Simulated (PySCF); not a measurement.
One molecule, one basis, several functionals.

Compound: C₂H₇BN₂.
Geometry (PBE0-D3(BJ)/def2-SVP, Å), atoms numbered from 1 in this order:
```xyz
12
C2H7BN2 angstrom
C      1.4839   -0.1942    0.3514
B      0.1485    0.2933   -0.3993
N     -1.1042   -0.6148    0.1421
C     -0.2875    1.7767   -0.0472
N     -0.6445    2.8429    0.2423
H      1.7315   -1.2468    0.1290
H      1.4370   -0.0810    1.4490
H      2.3421    0.4065    0.0128
H      0.1554    0.1198   -1.6107
H     -1.9831   -0.3385   -0.2990
H     -1.2188   -0.5157    1.1534
H     -0.9403   -1.6017   -0.0617
```

PySCF, def2-SVPD basis, density fitting, gas phase, PBE0-D3(BJ)/def2-SVP geometry; singlet excitations by full TDDFT with frozen cores, triplets by Tamm–Dancoff TDDFT and ionisation energies by ΔSCF, from the lowest of the holes tried. One functional is left out:

```
functional  exact exchange (%)  HOMO energy (eV)  LUMO energy (eV)  lowest singlet excitation (eV)  lowest triplet excitation (eV)  dipole moment (D)  mean polarisability (au)  vertical ionisation energy (eV)
       LDA                   0             -6.92             -1.51                            5.44                            5.36              7.126                      58.4                            10.08
       PBE                   0             -6.80             -1.44                            5.38                            5.28              7.043                      57.6                             9.92
      PBE0                  25             -8.11             -0.67                            6.31                            5.98              7.152                      55.1                            10.24
 BHandHLYP                  50             -9.36             -0.16                            6.80                            5.93              7.232                      53.5                            10.43
```

Q: Predict the row of B3LYP (20 % exact exchange) by straight lines through the other rows, and check it.

A: 
```csv
property,line,computed,computed − line,"PBE0 (25 %), for comparison"
HOMO energy (eV),-7.86,-7.91,-0.05,-8.11
LUMO energy (eV),-0.91,-1.01,-0.10,-0.67
lowest singlet excitation (eV),6.02,6.02,0.00,6.31
lowest triplet excitation (eV),5.65,5.87,+0.22,5.98
dipole moment (D),7.142,7.127,-0.015,7.152
mean polarisability (au),56.0,55.8,-0.2,55.1
vertical ionisation energy (eV),10.18,10.24,+0.06,10.24
```

Q: Which of these properties follows the share of exact exchange most closely, and which least?

A: Most closely the HOMO energy, least the lowest triplet excitation; the correlations over the tabulated rows are HOMO energy -0.999, LUMO energy 0.993, lowest singlet excitation 0.989, mean polarisability -0.979, vertical ionisation energy 0.953, dipole moment 0.900, lowest triplet excitation 0.876. The HOMO energy moves by -0.500 eV for every 10 %. Functionals with the same share still differ in their other parts: at 0 % LDA and PBE differ by 0.12 eV in it.

Wall time of the runs with 12 atoms in the input: TDDFT BHandHLYP/def2-SVPD, 58 s; TDDFT LDA/def2-SVPD, 66 s; TDDFT PBE/def2-SVPD, 96 s; TDDFT B3LYP/def2-SVPD, 97 s; TDDFT PBE0/def2-SVPD, 1.7 min. They ran on one thread of Arm Neoverse V1. This isn't a like-for-like benchmark. The hosts were shared, so the times are rough.
